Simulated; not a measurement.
Geometry (Å), basis def2-TZVP:
```xyz
7

C      0.67395    -0.03765    -0.09696
C     -0.40834     1.00044    -0.42200
O     -1.70567     0.43565     0.11146
H      0.51014    -1.04710    -0.55938
H      1.64611     0.31985    -0.46688
H      0.80915    -0.24803     0.99743
H     -1.52902    -0.42364     0.51183
```

Output of a run of the program:

```
Functional definition: B3LYP
integrals: 0.03 GiB planned
687 factors; their error is unknown
mean field: 0.39 GiB planned
mean field evaluation 1: about -4181.8187 eV, gradient 2.3e1 eV
mean field evaluation 2: about -4178.4356 eV, gradient 3.3e1 eV
mean field evaluation 4: about -4184.6643 eV, gradient 2.5e0 eV
mean field evaluation 8: about -4184.6826 eV, gradient 3.1e-1 eV
mean field evaluation 16: about -4184.6829 eV, gradient 5.1e-5 eV
mean field -4184.68291633 eV, -153.7842606953 hartree, gradient 5.1e-5 eV, S^2 0.755320; 0 other end points of the search recorded, 0 dependent functions left out
the calculation of the forces begins
reference -4184.68312760 eV, -153.7842684593 hartree; 13, 12 occupied and 104, 105 virtual orbitals, 687 factors
relax step   1: F+E_penalty+E_count = -4184.82784190 eV  Δ(F+E_penalty+E_count) = +0.000e0 eV  max|allowed force component| = 7.585e-1 eV/Å  Δτ_max = 0.0000 Å  (30 SCF iters, accepted)
these checks for a lower state are left out or cut short: starts, cluster_reference, orbital_swaps, neighbouring_geometries, increment
integrals: 0.03 GiB planned
687 factors; their error is unknown
mean field: 0.39 GiB planned
mean field -4184.70802119 eV, -153.7851832818 hartree, gradient 1.8e-5 eV, S^2 0.755268; 0 other end points of the search recorded, 0 dependent functions left out
the calculation of the forces begins
reference -4184.70823228 eV, -153.7851910390 hartree; 13, 12 occupied and 104, 105 virtual orbitals, 687 factors
relax step   2: F+E_penalty+E_count = -4184.85406739 eV  Δ(F+E_penalty+E_count) = -2.623e-2 eV  max|allowed force component| = 5.703e-1 eV/Å  Δτ_max = 0.0554 Å  (34 SCF iters, accepted)
these checks for a lower state are left out or cut short: starts, cluster_reference, orbital_swaps, neighbouring_geometries, increment
integrals: 0.03 GiB planned
687 factors; their error is unknown
mean field: 0.39 GiB planned
mean field -4184.72436315 eV, -153.7857838376 hartree, gradient 1.8e-5 eV, S^2 0.755350; 0 other end points of the search recorded, 0 dependent functions left out
the calculation of the forces begins
reference -4184.72457610 eV, -153.7857916636 hartree; 13, 12 occupied and 104, 105 virtual orbitals, 687 factors
relax step   3: F+E_penalty+E_count = -4184.87085174 eV  Δ(F+E_penalty+E_count) = -1.678e-2 eV  max|allowed force component| = 1.838e-1 eV/Å  Δτ_max = 0.0211 Å  (35 SCF iters, accepted)
these checks for a lower state are left out or cut short: starts, cluster_reference, orbital_swaps, neighbouring_geometries, increment
integrals: 0.03 GiB planned
687 factors; their error is unknown
mean field: 0.39 GiB planned
mean field evaluation 32: about -4184.7344 eV, gradient 2.4e-3 eV
mean field -4184.72662373 eV, -153.7858669127 hartree, gradient 1.6e-5 eV, S^2 0.755370; 0 other end points of the search recorded, 0 dependent functions left out
the calculation of the forces begins
reference -4184.72683720 eV, -153.7858747574 hartree; 13, 12 occupied and 104, 105 virtual orbitals, 687 factors
relax step   4: F+E_penalty+E_count = -4184.87296664 eV  Δ(F+E_penalty+E_count) = -2.115e-3 eV  max|allowed force component| = 8.357e-2 eV/Å  Δτ_max = 0.0130 Å  (36 SCF iters, accepted)
these checks for a lower state are left out or cut short: starts, cluster_reference, orbital_swaps, neighbouring_geometries, increment
integrals: 0.03 GiB planned
687 factors; their error is unknown
mean field: 0.39 GiB planned
mean field -4184.72723646 eV, -153.7858894298 hartree, gradient 1.6e-5 eV, S^2 0.755381; 0 other end points of the search recorded, 0 dependent functions left out
the calculation of the forces begins
reference -4184.72745020 eV, -153.7858972845 hartree; 13, 12 occupied and 104, 105 virtual orbitals, 687 factors
relax step   5: F+E_penalty+E_count = -4184.87344583 eV  Δ(F+E_penalty+E_count) = -4.792e-4 eV  max|allowed force component| = 1.173e-2 eV/Å  Δτ_max = 0.0122 Å  (35 SCF iters, accepted)
these checks for a lower state are left out or cut short: starts, cluster_reference, orbital_swaps, neighbouring_geometries, increment
integrals: 0.03 GiB planned
687 factors; their error is unknown
mean field: 0.39 GiB planned
[...]
integrals: 0.03 GiB planned
687 factors; their error is unknown
mean field: 0.39 GiB planned
mean field -4184.72752238 eV, -153.7858999371 hartree, gradient 1.6e-5 eV, S^2 0.755371; 0 other end points of the search recorded, 0 dependent functions left out
the calculation of the forces begins
reference -4184.72773622 eV, -153.7859077957 hartree; 13, 12 occupied and 104, 105 virtual orbitals, 687 factors
relax step  15: F+E_penalty+E_count = -4184.87372342 eV  Δ(F+E_penalty+E_count) = -8.343e-5 eV  max|allowed force component| = 1.293e-2 eV/Å  Δτ_max = 0.0090 Å  (36 SCF iters, accepted)
these checks for a lower state are left out or cut short: starts, cluster_reference, orbital_swaps, neighbouring_geometries, increment
integrals: 0.03 GiB planned
687 factors; their error is unknown
mean field: 0.39 GiB planned
mean field -4184.72763807 eV, -153.7859041889 hartree, gradient 1.7e-5 eV, S^2 0.755368; 0 other end points of the search recorded, 0 dependent functions left out
the calculation of the forces begins
reference -4184.72785194 eV, -153.7859120485 hartree; 13, 12 occupied and 104, 105 virtual orbitals, 687 factors
relax step  16: F+E_penalty+E_count = -4184.87383628 eV  Δ(F+E_penalty+E_count) = -1.129e-4 eV  max|allowed force component| = 1.491e-2 eV/Å  Δτ_max = 0.0105 Å  (35 SCF iters, accepted)
these checks for a lower state are left out or cut short: starts, cluster_reference, orbital_swaps, neighbouring_geometries, increment
integrals: 0.03 GiB planned
687 factors; their error is unknown
mean field: 0.39 GiB planned
mean field evaluation 128: about -4184.7278 eV, gradient 1.7e-5 eV
mean field -4184.72778847 eV, -153.7859097160 hartree, gradient 1.7e-5 eV, S^2 0.755364; 0 other end points of the search recorded, 0 dependent functions left out
the calculation of the forces begins
reference -4184.72800237 eV, -153.7859175766 hartree; 13, 12 occupied and 104, 105 virtual orbitals, 687 factors
relax step  17: F+E_penalty+E_count = -4184.87398310 eV  Δ(F+E_penalty+E_count) = -1.468e-4 eV  max|allowed force component| = 1.681e-2 eV/Å  Δτ_max = 0.0119 Å  (36 SCF iters, accepted)
these checks for a lower state are left out or cut short: starts, cluster_reference, orbital_swaps, neighbouring_geometries, increment
integrals: 0.03 GiB planned
687 factors; their error is unknown
mean field: 0.39 GiB planned
mean field -4184.72797441 eV, -153.7859165491 hartree, gradient 1.8e-5 eV, S^2 0.755358; 0 other end points of the search recorded, 0 dependent functions left out
the calculation of the forces begins
reference -4184.72818832 eV, -153.7859244102 hartree; 13, 12 occupied and 104, 105 virtual orbitals, 687 factors
relax step  18: F+E_penalty+E_count = -4184.87416468 eV  Δ(F+E_penalty+E_count) = -1.816e-4 eV  max|allowed force component| = 1.841e-2 eV/Å  Δτ_max = 0.0132 Å  (36 SCF iters, accepted)
these checks for a lower state are left out or cut short: starts, cluster_reference, orbital_swaps, neighbouring_geometries, increment
integrals: 0.03 GiB planned
687 factors; their error is unknown
mean field: 0.39 GiB planned
mean field -4184.72819031 eV, -153.7859244834 hartree, gradient 1.9e-5 eV, S^2 0.755352; 0 other end points of the search recorded, 0 dependent functions left out
the calculation of the forces begins
reference -4184.72840422 eV, -153.7859323441 hartree; 13, 12 occupied and 104, 105 virtual orbitals, 687 factors
relax step  19: F+E_penalty+E_count = -4184.87437552 eV  Δ(F+E_penalty+E_count) = -2.108e-4 eV  max|allowed force component| = 1.944e-2 eV/Å  Δτ_max = 0.0142 Å  (36 SCF iters, accepted)
these checks for a lower state are left out or cut short: starts, cluster_reference, orbital_swaps, neighbouring_geometries, increment
integrals: 0.03 GiB planned
687 factors; their error is unknown
mean field: 0.39 GiB planned
mean field -4184.72842296 eV, -153.7859330330 hartree, gradient 1.9e-5 eV, S^2 0.755345; 0 other end points of the search recorded, 0 dependent functions left out
the calculation of the forces begins
reference -4184.72863682 eV, -153.7859408922 hartree; 13, 12 occupied and 104, 105 virtual orbitals, 687 factors
relax step  20: F+E_penalty+E_count = -4184.87460254 eV  Δ(F+E_penalty+E_count) = -2.270e-4 eV  max|allowed force component| = 1.967e-2 eV/Å  Δτ_max = 0.0146 Å  (36 SCF iters, accepted)
these checks for a lower state are left out or cut short: starts, cluster_reference, orbital_swaps, neighbouring_geometries, increment
integrals: 0.03 GiB planned
687 factors; their error is unknown
mean field: 0.39 GiB planned
mean field -4184.70692837 eV, -153.7851431212 hartree, gradient 1.6e-5 eV, S^2 0.755259; 0 other end points of the search recorded, 0 dependent functions left out
the calculation of the forces begins
reference -4184.70713739 eV, -153.7851508028 hartree; 13, 12 occupied and 104, 105 virtual orbitals, 687 factors
relax step  21: F+E_penalty+E_count = -4184.85294707 eV  Δ(F+E_penalty+E_count) = +2.166e-2 eV  max|allowed force component| = 1.113e0 eV/Å  Δτ_max = 0.1942 Å  (42 SCF iters, rejected (line search))
these checks for a lower state are left out or cut short: starts, cluster_reference, orbital_swaps, neighbouring_geometries, increment
integrals: 0.03 GiB planned
687 factors; their error is unknown
mean field: 0.39 GiB planned
mean field evaluation 160: about -4184.7286 eV, gradient 3.0e-1 eV
mean field -4184.72888647 eV, -153.7859500667 hartree, gradient 2.0e-5 eV, S^2 0.755332; 0 other end points of the search recorded, 0 dependent functions left out
the calculation of the forces begins
reference -4184.72910022 eV, -153.7859579219 hartree; 13, 12 occupied and 104, 105 virtual orbitals, 687 factors
relax step  22: F+E_penalty+E_count = -4184.87508250 eV  Δ(F+E_penalty+E_count) = -4.800e-4 eV  max|allowed force component| = 1.792e-2 eV/Å  Δτ_max = 0.0329 Å  (36 SCF iters, accepted)
these checks for a lower state are left out or cut short: starts, cluster_reference, orbital_swaps, neighbouring_geometries, increment
integrals: 0.03 GiB planned
687 factors; their error is unknown
mean field: 0.39 GiB planned
mean field -4184.72785582 eV, -153.7859121911 hartree, gradient 1.5e-5 eV, S^2 0.755287; 0 other end points of the search recorded, 0 dependent functions left out
the calculation of the forces begins
reference -4184.72806751 eV, -153.7859199703 hartree; 13, 12 occupied and 104, 105 virtual orbitals, 687 factors
relax step  23: F+E_penalty+E_count = -4184.87395231 eV  Δ(F+E_penalty+E_count) = +1.130e-3 eV  max|allowed force component| = 3.069e-1 eV/Å  Δτ_max = 0.0957 Å  (39 SCF iters, rejected (line search))
these checks for a lower state are left out or cut short: starts, cluster_reference, orbital_swaps, neighbouring_geometries, increment
integrals: 0.03 GiB planned
687 factors; their error is unknown
mean field: 0.39 GiB planned
mean field -4184.72931197 eV, -153.7859657035 hartree, gradient 2.2e-5 eV, S^2 0.755296; 0 other end points of the search recorded, 0 dependent functions left out
the calculation of the forces begins
reference -4184.72952491 eV, -153.7859735288 hartree; 13, 12 occupied and 104, 105 virtual orbitals, 687 factors
relax step  24: F+E_penalty+E_count = -4184.87547718 eV  Δ(F+E_penalty+E_count) = -3.947e-4 eV  max|allowed force component| = 1.383e-2 eV/Å  Δτ_max = 0.0408 Å  (37 SCF iters, accepted)
these checks for a lower state are left out or cut short: starts, cluster_reference, orbital_swaps, neighbouring_geometries, increment
integrals: 0.03 GiB planned
687 factors; their error is unknown
mean field: 0.39 GiB planned
mean field -4184.72939135 eV, -153.7859686207 hartree, gradient 1.7e-5 eV, S^2 0.755297; 0 other end points of the search recorded, 0 dependent functions left out
the calculation of the forces begins
reference -4184.72960386 eV, -153.7859764302 hartree; 13, 12 occupied and 104, 105 virtual orbitals, 687 factors
relax step  25: F+E_penalty+E_count = -4184.87548616 eV  Δ(F+E_penalty+E_count) = -8.984e-6 eV  max|allowed force component| = 3.282e-2 eV/Å  Δτ_max = 0.0249 Å  (38 SCF iters, accepted)
these checks for a lower state are left out or cut short: starts, cluster_reference, orbital_swaps, neighbouring_geometries, increment
integrals: 0.03 GiB planned
687 factors; their error is unknown
mean field: 0.39 GiB planned
mean field evaluation 192: about -4184.7294 eV, gradient 5.3e-3 eV
mean field -4184.72941224 eV, -153.7859693882 hartree, gradient 2.7e-5 eV, S^2 0.755295; 0 other end points of the search recorded, 0 dependent functions left out
the calculation of the forces begins
reference -4184.72962497 eV, -153.7859772061 hartree; 13, 12 occupied and 104, 105 virtual orbitals, 687 factors
relax step  26: F+E_penalty+E_count = -4184.87554784 eV  Δ(F+E_penalty+E_count) = -6.168e-5 eV  max|allowed force component| = 1.142e-3 eV/Å  Δτ_max = 0.0106 Å  (36 SCF iters, accepted)
integrals: 0.03 GiB planned
687 factors; their error is unknown
mean field: 0.39 GiB planned
mean field -4184.72941224 eV, -153.7859693882 hartree, gradient 2.1e-5 eV, S^2 0.755295; 1 other end points of the search recorded, 0 dependent functions left out
the calculation of the forces begins
reference -4184.72962497 eV, -153.7859772061 hartree; 13, 12 occupied and 104, 105 virtual orbitals, 687 factors
Total energy: -4184.87576058 eV, -153.7913475905 hartree
Atom 0 at     0.667991    -0.010281    -0.075593 Å, force     0.000404     0.001142     0.000565 eV/Å
Atom 1 at    -0.406427     1.003709    -0.356476 Å, force    -0.001131    -0.001141    -0.000018 eV/Å
Atom 2 at    -1.639152     0.449097     0.161283 Å, force     0.000961    -0.000331    -0.000296 eV/Å
Atom 3 at     0.412003    -1.036677    -0.464682 Å, force    -0.000560    -0.000324    -0.000485 eV/Å
Atom 4 at     1.623137     0.273651    -0.532282 Å, force     0.000326     0.000154    -0.000300 eV/Å
Atom 5 at     0.864433    -0.170447     1.015270 Å, force     0.000413    -0.000427     0.000640 eV/Å
Atom 6 at    -1.525656    -0.509534     0.327987 Å, force    -0.000412     0.000926    -0.000106 eV/Å
Dipole moment:     0.147925    -0.735520     0.262299 e Å
```

Task: Write an input that produces this run.

Result: One answer among several that fit: 
Input:
```yaml
crystal:
  periodic: [false, false, false]
  atoms:
    - {symbol: C, position_ang: [0.67395490, -0.03764660, -0.09695569]}
    - {symbol: C, position_ang: [-0.40834062, 1.00043696, -0.42199882]}
    - {symbol: O, position_ang: [-1.70567470, 0.43565400, 0.11146443]}
    - {symbol: H, position_ang: [0.51014446, -1.04710025, -0.55938325]}
    - {symbol: H, position_ang: [1.64611085, 0.31984681, -0.46688260]}
    - {symbol: H, position_ang: [0.80915467, -0.24803494, 0.99743002]}
    - {symbol: H, position_ang: [-1.52902025, -0.42363815, 0.51183402]}
basis:
  gaussian:
    orbitals: def2-TZVP
hamiltonian:
  xc: b3lyp
  dispersion: d3bj
total_charge: -1
magnetization: {spin_polarized: true, initial_magnetization: 1}
relax: {f_tol: 0.002, max_steps: 150}
```
